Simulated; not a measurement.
Results of a calculation; reference values are marked as such.
All-electron atom: the polonium ion Po32+ in [Kr] 4d10 4f6.

Code: a radial shooting solver on a logarithmic mesh with Libxc functionals. Model: Dirac Kohn-Sham, BLYP, spin-unpolarised, spherical densities, finite nucleus; open shells fill j = l - 1/2 first; Fermi nuclear charge, rms radius 5.5628 fm.

Energy parts (Ry):
part                        energy
total                  -43433.7918
kinetic                 51134.1627
electron-nucleus      -105878.3616
Hartree                 12036.0441
exchange-correlation     -725.6371

Orbitals (lengths in bohr, moments of r in powers of bohr; <r^-3> diverges for s and p1/2; r(max) is where P^2 peaks):
| orbital | occ. | eigenvalue (Ry) | <1/r> | r(max) | <r^2> | <r^-3> |
|---|---|---|---|---|---|---|
| 1s1/2 | 2 | -6922.064 | 105.1 | 0.009479 | 0.0003357 | - |
| 2s1/2 | 2 | -1316.488 | 26.12 | 0.05548 | 0.005019 | - |
| 2p1/2 | 2 | -1269.373 | 26.08 | 0.04040 | 0.003516 | - |
| 2p3/2 | 4 | -1088.781 | 20.52 | 0.04835 | 0.004694 | 25480 |
| 3s1/2 | 2 | -381.8001 | 9.598 | 0.1560 | 0.03230 | - |
| 3p1/2 | 2 | -360.4372 | 9.511 | 0.1451 | 0.02926 | - |
| 3p3/2 | 4 | -319.6007 | 8.058 | 0.1610 | 0.03541 | 6126 |
| 3d3/2 | 4 | -284.5928 | 7.951 | 0.1248 | 0.02689 | 1077 |
| 3d5/2 | 6 | -275.9630 | 7.634 | 0.1291 | 0.02854 | 869.9 |
| 4s1/2 | 2 | -146.2998 | 4.262 | 0.3435 | 0.1435 | - |
| 4p1/2 | 2 | -136.8865 | 4.169 | 0.3396 | 0.1430 | - |
| 4p3/2 | 4 | -125.6003 | 3.680 | 0.3686 | 0.1669 | 1726 |
| 4d3/2 | 4 | -110.3120 | 3.530 | 0.3552 | 0.1637 | 288.9 |
| 4d5/2 | 6 | -108.0677 | 3.424 | 0.3634 | 0.1708 | 229.8 |
| 4f5/2 | 6 | -88.72621 | 3.205 | 0.3061 | 0.1525 | 57.62 |
| 4f7/2 | 0 | -88.12044 | 3.167 | 0.3094 | 0.1554 | 54.86 |

The highest occupied level is 4f5/2 at -1207.2 eV. For comparison, the ionisation energy in NIST's Atomic Spectra Database is 1250 eV (theoretical). In exact Kohn-Sham theory the highest level is minus the ionisation energy; the functional's error, spin-orbit coupling or QED terms that a run lacks, the filling of open shells and the uncertainty of a tabulated value can all part the two. Summed over all electrons, <r^2> = 4.415 bohr^2, which gives a Langevin (diamagnetic) susceptibility term of -3.5 x 10^-6 cm^3/mol. The electron density at the nucleus is 3.214e+06 e/bohr^3. The density falls to 0.001 e/bohr^3 at r = 1.14 bohr.

Beside tabulated values, note that spin-unpolarised runs miss the spin-polarisation part of the exchange energy of open shells.

The run behind this took 0.09 s of wall time on one thread (processor not recorded).
